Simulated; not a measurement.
A set of 12 reactions (substitution), with CCSD(T)/CBS values in kJ/mol:

```tsv
reaction	ΔE
`CCCC(C)=O` + `B[SeH]` → `B[Se]C` + `CCCC=O`	25.3
`C=[C](F)[GaH2]` + `C=N` → `C=NC(=C)F` + `[GaH3]`	17.7
`CBC(O)F` + HCl → `CBC(F)Cl` + H₂O	-18.8
`CC(C)CCO` + HCl → `CC(C)CCCl` + H₂O	-33.9
`CC(C)[O][In]([Cl])[Cl]` + `O[SiH](F)F` → `CC(C)O[SiH](F)F` + `[OH][In]([Cl])[Cl]`	7.6
`BCBCC` + `[OH][Al]([F])[F]` → `C[O][Al]([F])[F]` + `BCBC`	54.1
`CBS[SiH2]C` + `BSC(O)O` → `BSC(O)OC` + `BS[SiH2]C`	91.1
`CC(C)C(C)O` + `CS[SiH2]O` → `CO[SiH2]SC` + `CCC(C)O`	58.0
`CC(C)I` + HCl → `CC(Cl)I` + CH₄	30.2
`C#CC(C)(C)C` + CH₃NH₂ → `C#CNC` + `CC(C)C`	36.0
`F[CH2][AlH][SiH3]` + `O[SiH2][SeH]` → `FCO[SiH2][SeH]` + `[AlH2][SiH3]`	27.0
`OCB(O)O` + `NBCl` → `OCNBCl` + `OBO`	56.8
```

Program: an electronic-structure code. Geometries: PBE0-D4/def2-TZVP. ΔE: electronic, gas phase. CCSD(T)/CBS adds triple-zeta CCSD(T) − MP2 to the extrapolated MP2 energy (def2 sets, frozen cores). This one scheme is used for every species. DFT in def2-TZVPP. B3LYP here is the variant with VWN-RPA as its local correlation; programs differ in this. Elements past krypton have def2 core potentials. For Ga, I, In, Se outer-core shells are correlated without core-valence functions, which leaves a few kJ/mol of doubt a bond. Scalar relativity is left out up to krypton. Each species was taken in one conformer, which may not be the lowest. Close contacts that the SMILES don't draw, and that count in the energies: Cl···B 2.39 Å in `CBC(F)Cl`.

Give the mean, mean absolute and largest difference (level minus CCSD(T)/CBS, kJ/mol) for: r2SCAN-D4, PBE0-D4, B3LYP-D4, ωB97M-V, PBE0, B3LYP, HF/def2-TZVPP, MP2/def2-TZVPP, SCS-MP2/def2-TZVPP, CCSD/def2-TZVPP, CCSD(T)/def2-TZVPP, HF/CBS(def2), MP2/CBS(def2), CCSD/CBS(def2). (Estimate.)

The calculation gave: 
```csv
level,mean,mean absolute,largest
r2SCAN-D4,-3.7,5.6,-19.0
PBE0-D4,-3.6,5.0,-16.5
B3LYP-D4,-5.3,7.2,-16.1
ωB97M-V,-1.6,3.9,-8.6
PBE0,-3.7,6.1,-20.1
B3LYP,-5.4,8.9,-22.3
HF/def2-TZVPP,-5.0,12.7,25.2
MP2/def2-TZVPP,0.1,2.6,4.6
SCS-MP2/def2-TZVPP,-1.6,3.2,-6.4
CCSD/def2-TZVPP,-0.1,4.1,9.9
CCSD(T)/def2-TZVPP,-0.5,3.0,6.7
HF/CBS(def2),-5.2,12.8,24.7
MP2/CBS(def2),0.6,3.8,-7.6
CCSD/CBS(def2),0.4,1.7,4.6
```

The largest T1 diagnostic in the set is 0.014, for `[OH][In]([Cl])[Cl]` (customary mark 0.02).

CCSD(T)/CBS is a level of theory with its own doubt, and the functionals carry their triple-zeta basis error, so these figures describe this set and don't rank the functionals.

Wall-clock times of runs on species here (2 to 18 atoms): PBE0-D4/def2-TZVPP single point (45 runs), 0.2 to 16 s each on 2 to 4 threads, plus one NVIDIA H100 GPU for 9 of the runs; r2SCAN-D4/def2-TZVPP single point (45 runs), 0.45 to 21 s each on 2 to 4 threads, plus one NVIDIA H100 GPU for 9 of the runs; PBE0-D4/def2-TZVP relaxation (45 runs), 0.65 to 87 s each on 2 to 4 threads, plus one NVIDIA H100 GPU for 9 of the runs; PBE0-D4/def2-TZVP vibrational analysis (29 runs), 0.8 s to 4.5 min each on 2 to 4 threads, plus one NVIDIA H100 GPU for 2 of the runs. They ran on various AMD EPYC, Arm Neoverse and Intel Xeon processors (where recorded). Some hosts and some GPUs were shared, and the program was a development build.
